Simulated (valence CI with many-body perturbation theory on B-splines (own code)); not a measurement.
**Hyperfine factors and g values of At²⁰⁺**

Computed by valence CI with perturbative core correlation (CI+MBPT): five valence electrons over a frozen Dirac-Fock core [Kr] 4d10 4f14, radial functions for each j: 11 s, 11 p, 10 d, 8 f, 5 g, 2 h, with the one-electron correlation potential Σ1, the two-electron term Σ2, the three-electron term Σ3, Breit, model QED; selected CI, second order for the rest, scaled by the run's own slope (own B-spline code, finite nucleus).

No measured levels were compared; by estimate levels hold to about 250 cm⁻¹ or 0.2 % of their energy and the worst to 1 %, as in measured heavy ions of charge 2 to 7. The list stops below the first excitations out of the core.

A/g_I is the dipole constant over the nuclear g factor μ/I (μ in nuclear magnetons, uniformly magnetised nucleus), B/Q the quadrupole constant per barn. Both hold the static response of the core; the bare values leave it out. Large factors of s and p1/2 electrons are usually good to 5 to 10 %; those of open d and f shells near neutrality can be off by tens of per cent, and small factors of p3/2, d and f electrons come from cancelling terms and can be off by a factor of two or in sign, in half-filled shells by more. B is blank for J = 1/2, where it vanishes, and for nearly pure S terms. Energies count from the lowest level.

Levels are named by their leading jj configuration (3d3/2^4 stands for four electrons in 3d with j = 3/2), which in mixed levels can hold well under half, so a name can repeat and another be missing.

```
                     Level  E (cm⁻¹)      g  A/g_I (MHz)  A/g_I bare  B/Q (MHz/b)  B/Q bare
(5s^2 5p1/2^2 5p3/2) J=3/2         0  1.378        17300       15500        35500     33300
(5s^2 5p1/2 5p3/2^2) J=3/2    282250  1.453       -20400      -20500         6430      6060
(5s^2 5p1/2 5p3/2^2) J=5/2    304720  1.199        57200       54000        -57.3     -37.2
(5s^2 5p1/2 5p3/2^2) J=1/2    333170  0.663       213000      204000                       
      (5s^2 5p3/2^3) J=3/2    619830  1.300        18700       17100       -42100    -39600
```

The run behind this took 1.7 min of wall time on one thread of Arm Neoverse V2. The host was shared with other jobs.
